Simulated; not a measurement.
Results of a calculation; reference values are marked as such.
All-electron atom: Pu VII in [Rn] 5f2 (not the ground configuration). Code: a radial shooting solver on a logarithmic mesh with Libxc functionals. Model: scalar-relativistic Kohn-Sham, r2SCAN, spin-polarised, spherical densities, finite nucleus; open shells are filled with parallel spins first (spin-orbit coupling, left out, can overturn this in heavy ions); meta-GGA in the generalised Kohn-Sham scheme; Fermi nuclear charge, rms radius 5.8948 fm.

Normalised radial functions P(r) = r R(r), r in bohr:

r,6s down
0.001967,0.1107
0.00303,0.1319
0.004668,0.1433
0.007247,0.1291
0.01116,0.0694
0.0172,-0.0454
0.0267,-0.1785
0.04113,-0.1964
0.06335,0.0264
0.09758,0.2929
0.1515,0.0470
0.2334,-0.4137
0.3595,0.0863
0.5582,0.5781
0.8597,-0.4340
1.324,-1.0498
2.04,-0.4655
3.167,-0.0482
4.879,-0.0007

6s down: eigenvalue -121.18 eV, 5 radial nodes at r = 0.0148, 0.0611, 0.157, 0.345, 0.743 bohr, <r> = 1.35 bohr, 90 % of the charge inside 1.89 bohr.

The run behind this took 0.24 s (wall time) on one thread (processor not recorded).
